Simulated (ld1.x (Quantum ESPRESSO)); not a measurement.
## Logarithmic derivatives: Am (Z = 95), PAW

```
Element                 : Am (Z = 95)
Generator               : ld1.x (Quantum ESPRESSO) 7.5
Type                    : PAW
Functional              : LDA (PZ)
Relativity              : non-relativistic
Frozen core             : [Xe] 4f14 5d10
Valence charge          : 17
Reference configuration : 5f7 6s2 6p6 6d0 7s0 7p0 (charge +2)
Partial waves           : 6s (bound): rcut 2.55, rcutus 2.95 bohr; 7s (bound, empty): rcut 2.55, rcutus 2.95 bohr; 6p (bound): rcut 2.40, rcutus 3.35 bohr; 7p (bound, empty): rcut 2.40, rcutus 3.35 bohr; 6d (bound, empty): rcut 3.50, rcutus 3.80 bohr; 6d channel at 0.65 Ry: rcut 3.50, rcutus 3.80 bohr; 5f (bound): rcut 1.65, rcutus 2.40 bohr; 5f channel at -1.15 Ry: rcut 1.65, rcutus 2.40 bohr
Local potential         : all-electron potential smoothed inside 1.80 bohr (lloc = -2)
Core correction         : Bessel-smoothed model core inside 1.35 bohr
Augmentation charge     : BESSEL, radius 1.90 bohr
```

The phase is arctan(r·u′/u) with u = r·R(r), unwrapped; energies in Ry, scanned from -6 to 5 Ry. A pole is an energy at which the radial function vanishes at the test radius. The pseudo phase is shifted by a multiple of π to meet the all-electron one at the reference energy, and phase errors are pseudo minus all-electron; the curves can meet again beyond the range given. Levels narrower than the energy grid can be missing from the lists of poles. n/a: not evaluated, since a narrow level or a reset projector energy made the automatic matching unsafe.

| channel | radius (bohr) | reference energy (Ry) | poles, all-electron | poles, pseudo | unbroken range about the reference energy with phases within 0.05 rad | phase error 1 Ry above the reference energy (rad) |
| --- | --- | --- | --- | --- | --- | --- |
| s | 4.12 | -0.91 | -0.07, 3.92 | -0.08, 1.11, 4.48 | n/a | n/a |
| p | 4.12 | -0.67 | -2.46, 0.55, 4.69 | -2.46, 0.51 | -4.6 to 1.7 | -0.006 |
| d | 4.12 | -1.03 | -0.85, 1.88 | -0.85, 1.73, 4.50 | below 2.1 | -0.010 |
| f | 4.12 | -1.60 | -1.59, 0.88, 4.11 | -1.59, 0.88, 4.09 | below 2.1 | -0.000 |

The ghost test of this file was not conclusive. Its overlap operator is not positive definite in a basis up to 400 Ry (lowest eigenvalue p -0.14), so the file is unfit for use: the generalised eigenproblem breaks down once the basis is large enough, and its test numbers describe a broken file.

Phases in the s channel:

```json
{"E (Ry)": "-6.00", "all-electron": "1.460", "pseudo": "1.460"}
{"E (Ry)": "-5.74", "all-electron": "1.456", "pseudo": "1.456"}
{"E (Ry)": "-5.48", "all-electron": "1.453", "pseudo": "1.453"}
{"E (Ry)": "-5.22", "all-electron": "1.449", "pseudo": "1.449"}
{"E (Ry)": "-4.96", "all-electron": "1.444", "pseudo": "1.444"}
{"E (Ry)": "-4.70", "all-electron": "1.440", "pseudo": "1.440"}
{"E (Ry)": "-4.44", "all-electron": "1.434", "pseudo": "1.434"}
{"E (Ry)": "-4.18", "all-electron": "1.427", "pseudo": "1.427"}
{"E (Ry)": "-3.92", "all-electron": "1.419", "pseudo": "1.419"}
{"E (Ry)": "-3.66", "all-electron": "1.399", "pseudo": "1.399"}
{"E (Ry)": "-3.40", "all-electron": "-1.725", "pseudo": "-1.725"}
{"E (Ry)": "-3.14", "all-electron": "-1.743", "pseudo": "-1.743"}
{"E (Ry)": "-2.88", "all-electron": "-1.758", "pseudo": "-1.758"}
{"E (Ry)": "-2.62", "all-electron": "-1.776", "pseudo": "-1.776"}
{"E (Ry)": "-2.36", "all-electron": "-1.800", "pseudo": "-1.800"}
{"E (Ry)": "-2.10", "all-electron": "-1.833", "pseudo": "-1.833"}
{"E (Ry)": "-1.84", "all-electron": "-1.885", "pseudo": "-1.885"}
{"E (Ry)": "-1.58", "all-electron": "-1.979", "pseudo": "-1.979"}
{"E (Ry)": "-1.32", "all-electron": "-2.204", "pseudo": "-2.204"}
{"E (Ry)": "-1.06", "all-electron": "-3.054", "pseudo": "-3.055"}
{"E (Ry)": "-0.80", "all-electron": "-4.215", "pseudo": "-4.215"}
{"E (Ry)": "-0.54", "all-electron": "-4.532", "pseudo": "-4.533"}
{"E (Ry)": "-0.28", "all-electron": "-4.655", "pseudo": "-4.656"}
{"E (Ry)": "-0.02", "all-electron": "-4.725", "pseudo": "-4.728"}
{"E (Ry)": "0.24", "all-electron": "-4.777", "pseudo": "-4.784"}
{"E (Ry)": "0.50", "all-electron": "-4.826", "pseudo": "-4.844"}
{"E (Ry)": "0.76", "all-electron": "-4.882", "pseudo": "-4.961"}
{"E (Ry)": "1.02", "all-electron": "-4.962", "pseudo": "-7.615"}
{"E (Ry)": "1.28", "all-electron": "-5.107", "pseudo": "-7.993"}
{"E (Ry)": "1.54", "all-electron": "-5.502", "pseudo": "-8.143"}
{"E (Ry)": "1.80", "all-electron": "-6.691", "pseudo": "-8.437"}
{"E (Ry)": "2.06", "all-electron": "-7.388", "pseudo": "-9.457"}
{"E (Ry)": "2.32", "all-electron": "-7.597", "pseudo": "-10.431"}
{"E (Ry)": "2.58", "all-electron": "-7.691", "pseudo": "-10.699"}
{"E (Ry)": "2.84", "all-electron": "-7.746", "pseudo": "-10.808"}
{"E (Ry)": "3.10", "all-electron": "-7.782", "pseudo": "-10.868"}
{"E (Ry)": "3.36", "all-electron": "-7.810", "pseudo": "-10.907"}
{"E (Ry)": "3.62", "all-electron": "-7.832", "pseudo": "-10.935"}
{"E (Ry)": "3.88", "all-electron": "-7.851", "pseudo": "-10.957"}
{"E (Ry)": "4.14", "all-electron": "-7.869", "pseudo": "-10.975"}
{"E (Ry)": "4.40", "all-electron": "-7.886", "pseudo": "-10.991"}
{"E (Ry)": "4.66", "all-electron": "-7.904", "pseudo": "-11.006"}
{"E (Ry)": "4.92", "all-electron": "-7.924", "pseudo": "-11.020"}
```

Timing: the run behind this needed 2.7 s of wall time on one thread (processor not recorded).
